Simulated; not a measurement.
Cartesian coordinates (Å):
```xyz
13

C      1.9202    -0.2214    -0.3809
O      0.9705    -0.0155     0.6483
C     -0.3104    -0.4341     0.2905
C     -1.1790     0.4867    -0.5197
C     -1.4447     0.2607     0.9540
H      1.6549     0.3368    -1.2859
H      2.0050    -1.2845    -0.6378
H      2.8800     0.1316    -0.0071
H     -0.3943    -1.5033     0.1063
H     -0.7511     1.4404    -0.7981
H     -1.8590     0.0605    -1.2453
H     -2.3071    -0.3225     1.2467
H     -1.1851     1.0646     1.6289
```
Charge 0, spin multiplicity 1.

Level of theory: the program with frozen-core CCSD(T)/def2-TZVPP // B3LYP-D3(BJ)/def2-TZVP.

| Quantity | Value |
|---|---|
| HF energy | -231.02824 Ha |
| MP2 correlation energy | -0.91773 Ha |

**Question.** Estimate the CCSD correlation energy, the (T) correction, the total energy and the T1 diagnostic.

**Answer.** 
| Quantity | Value |
|---|---|
| CCSD correlation energy | -0.95762 Ha |
| (T) correction | -0.03852 Ha |
| CCSD(T) total energy | -232.02437 Ha |
| T1 diagnostic | 0.010 |
